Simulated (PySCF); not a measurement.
C3H, SMILES [C][C][CH+] (connectivity only; charge and spin as stated), charge +1, multiplicity 1. Atoms are numbered in the order given.

```xyz
4

H      0.0000     0.0000    -2.2248
C      0.0000     0.0000    -1.1417
C      0.0000     0.0000     0.0866
C      0.0000     0.0000     1.4259
```
Charge +1, spin multiplicity 1.

Coordinates come from a PBE0-D3(BJ)/def2-TZVP optimisation.

Computed with PBE/def2-TZVPD (PySCF).

ESP charges are fitted to the potential on shells at 1.4 to 2.0 van der Waals radii. Atomic charges (e):

```tsv
atom	ESP fit	IAO	meta-Löwdin
H1	0.42	[?]	0.28
C2	-0.10	[?]	0.31
C3	0.59	[?]	0.03
C4	0.09	[?]	0.38
```

### Question
Complete the blanks. (Estimate from the structure and the level; the computed values follow.)

### Answer

- H1, IAO: 0.32
- C2, IAO: 0.27
- C3, IAO: 0.01
- C4, IAO: 0.40
